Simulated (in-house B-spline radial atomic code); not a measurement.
Configurations of the protactinium ion Pa⁸⁺, with energies counted from [Xe] 4f14 5d10 6s2 (6p1/2)2 (6p3/2)1. Level of theory: Dirac-Hartree-Fock, average of each configuration as written, Fermi nucleus of rms radius 5.69952 fm; calculated with a radial B-spline atomic code at the basis-set limit. Energies include first-order Breit, QED and recoil terms.

Occupations are held fixed; configurations that lie above the ionisation limit could autoionise.

| configuration | E - E(ref) (eV) | highest orbital | its <r> (bohr) |
| --- | --- | --- | --- |
| [Xe] 4f14 5d10 6s2 (6p1/2)2 (6d3/2)1 | 27.384 | 6d3/2 | 1.974 |
| [Xe] 4f14 5d10 6s2 (6p1/2)1 (6p3/2)1 10s1 | 99.935 | 10s1/2 | 8.076 |
| [Xe] 4f14 (5d3/2)3 (5d5/2)6 (5f5/2)1 6s2 (6p1/2)1 (6p3/2)2 | 115.96 | 5f5/2 | 1.193 |
| [Xe] 4f14 5d10 6s1 (6p1/2)1 (6p3/2)2 (9g9/2)1 | 140.8 | 9g9/2 | 11.56 |

**Question.** Order these further configurations by energy, lowest first.
A. [Xe] 4f14 (5d3/2)4 (5d5/2)5 6s2 (6p3/2)3 (9p1/2)1
B. [Xe] 4f14 5d10 6s2 (6p1/2)1 (6p3/2)2
C. [Kr] (4d3/2)4 (4d5/2)5 4f14 5s2 5p6 5d10 6s2 (6p1/2)1 (6p3/2)2 (10g7/2)1
D. [Xe] 4f14 5d10 6s2 (6p3/2)3
E. [Xe] (4f5/2)5 (4f7/2)8 5d10 6s2 (6p3/2)3 (10p1/2)1

**Answer.** B (10.812 eV), D (22.795 eV), A (196.48 eV), E (484.17 eV), C (825.06 eV).

Cost: 10 timed runs behind this took 1.4 to 2 s of wall time each (median 1.6 s), on one thread (processor not recorded).
